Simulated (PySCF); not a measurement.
CH₂NS (SMILES N[C]=S), doublet, at a GFN2-xTB geometry; PBE0/cc-pVDZ run with PySCF.

Starting point, a job that works:

Here is a job for PySCF.
```python
from pyscf import gto, scf, dft

mol = gto.Mole()
mol.atom = '''
    N    -1.58262738   -0.00910801    0.04867248
    C    -0.36714835   -0.48697683    0.00219102
    S     1.09048534    0.16497298   -0.03055847
    H    -1.79655862    0.98574209    0.07394709
    H    -2.36992506   -0.63969274    0.06113490
'''
mol.basis = 'cc-pvdz'
mol.spin = 1
mol.verbose = 3
mol.build()

mf = dft.UKS(mol)
mf.xc = 'pbe0'
mf.kernel()
```

It converges to -491.95689 Eh.

Edit:
```diff
 mf = dft.UKS(mol)
-mf.xc = 'pbe0'
+mf.xc = '25*HF + 0.75*PBE, PBE'
 mf.kernel()
```

Q: Predict the outcome of the edited job.

A: Exact exchange was typed in per cent. The run doesn't converge: `SCF not converged.`.

Edit:
```diff
 mf = dft.UKS(mol)
-mf.xc = 'pbe0'
+mf.xc = '0.25*HF + 0.75*PBE + PBE'
 mf.kernel()
```

Q: Predict the outcome of the edited job.

A: The text has no comma between exchange and correlation. The run doesn't converge: `SCF not converged.`.
